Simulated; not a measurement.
A set of 12 reactions (ligand exchange), with CCSD(T)/CBS values in kJ/mol:

| reaction | ΔE |
| --- | --- |
| `[SiH3][O][Al]([SH])[SH]` + `O[SiH2][AlH2]` → `[AlH2][SiH2]O[SiH3]` + `[OH][Al]([SH])[SH]` | 7.0 |
| `[SiH3][O][Zn][O][SiH3]` + `N[SiH](O)Cl` → `N[SiH](Cl)O[SiH3]` + `[OH][Zn][O][SiH3]` | 3.7 |
| `[CH3][AlH][O][SiH2]O` + `C#CO` → `C#C[O][AlH][CH3]` + `O[SiH2]O` | 2.6 |
| `CO[Si](F)(Cl)Cl` + `N[SiH2]F` → `F[SiH2]N[Si](F)(Cl)Cl` + CH₃OH | 41.9 |
| `C[O][Zn][O][SiH3]` + `O[SiH3]` → `[SiH3][O][Zn][O][SiH3]` + CH₃OH | -32.6 |
| `[SH][Mg][Cl]` + H₂S → `[SH][Mg][SH]` + HCl | 66.1 |
| `CC[N](C)[Zr]([OH])([Cl])[Cl]` + NH₃ → `[NH2][Zr]([OH])([Cl])[Cl]` + `CCNC` | 19.7 |
| `COB(O)Cl` + H–F → `COB(O)F` + HCl | -52.1 |
| `O=C(O)[SiH2][SeH]` + `OCF` → `FCO[SiH2][SeH]` + `O=CO` | -107.8 |
| `FC[SiH2]CF` + HBr → `FC[SiH2]Br` + `CF` | -117.3 |
| `NCC[SiH2]F` + `OCF` → `FCO[SiH2]F` + `CCN` | -104.3 |
| `[SiH3]CC=[Se]` + `[NH2][Zn][OH]` → `[NH2][Zn][O][SiH3]` + `CC=[Se]` | -106.5 |

Computed with an electronic-structure code on PBE0-D4/def2-TZVP structures; ΔE is electronic, products minus reactants. CBS: MP2 limit from def2 TZ/QZ plus the TZ coupled-cluster correction, frozen cores. This one scheme is used for every species. DFT in def2-TZVPP. B3LYP here is the variant with VWN-RPA as its local correlation; programs differ in this. Elements past krypton have def2 core potentials. For Br, Mg, Se, Zr outer-core shells are correlated without core-valence functions, which leaves a few kJ/mol of doubt a bond. Scalar relativity is left out up to krypton. One conformer a species, not always the lowest. Close contacts that the SMILES don't draw, and that count in the energies: H···Zr 2.73 Å in `CC[N](C)[Zr]([OH])([Cl])[Cl]`.

Q: Give the mean, mean absolute and largest difference (level minus CCSD(T)/CBS, kJ/mol) for: r2SCAN-D4, PBE0-D4, ωB97X-V, PBE, PBE0, B3LYP, HF/def2-TZVPP, MP2/def2-TZVPP, SCS-MP2/def2-TZVPP, CCSD/def2-TZVPP, SCS-MP2/def2-QZVPP, HF/CBS(def2), MP2/CBS(def2), CCSD/CBS(def2). (Best estimate.)

A: the program gave:
| level | mean | mean absolute | largest |
| --- | --- | --- | --- |
| r2SCAN-D4 | 0.5 | 2.9 | 5.8 |
| PBE0-D4 | 1.7 | 4.0 | 10.4 |
| ωB97X-V | -0.1 | 2.5 | -9.5 |
| PBE | 3.0 | 7.1 | 16.7 |
| PBE0 | 0.8 | 4.5 | -15.1 |
| B3LYP | -1.7 | 5.3 | -20.0 |
| HF/def2-TZVPP | -8.7 | 14.6 | -32.4 |
| MP2/def2-TZVPP | 0.4 | 2.4 | 10.2 |
| SCS-MP2/def2-TZVPP | -1.2 | 2.7 | -7.0 |
| CCSD/def2-TZVPP | -1.2 | 3.2 | -8.2 |
| SCS-MP2/def2-QZVPP | -1.4 | 2.4 | -6.2 |
| HF/CBS(def2) | -9.1 | 15.2 | -33.9 |
| MP2/CBS(def2) | 0.3 | 2.9 | -8.1 |
| CCSD/CBS(def2) | -1.4 | 2.3 | -6.4 |

The largest T1 diagnostic in the set is 0.017, for `[NH2][Zn][OH]` (customary mark 0.02).

CCSD(T)/CBS is a level of theory with its own doubt, and the functionals carry their triple-zeta basis error, so these figures describe this set and don't rank the functionals.

Wall-clock times of runs on species here (2 to 17 atoms): PBE0-D4/def2-TZVPP single point (44 runs), 0.15 to 13 s each on 2 to 4 threads, plus one NVIDIA H100 GPU for 4 of the runs; wB97X-V/def2-TZVPP single point (44 runs), 0.4 to 25 s each on 2 to 4 threads, plus one NVIDIA H100 GPU for 4 of the runs; CCSD(T)/def2-TZVPP single point (39 runs), 0.25 s to 9.4 min each on 2 to 4 threads, plus one NVIDIA H100 GPU for 5 of the runs; PBE0-D4/def2-TZVP vibrational analysis (37 runs), 1.2 s to 5 min each on 2 to 4 threads, plus one NVIDIA H100 GPU for 5 of the runs. They ran on various AMD EPYC, Arm Neoverse and Intel Xeon processors (where recorded). Some hosts and some GPUs were shared with other jobs. The program was a development build.
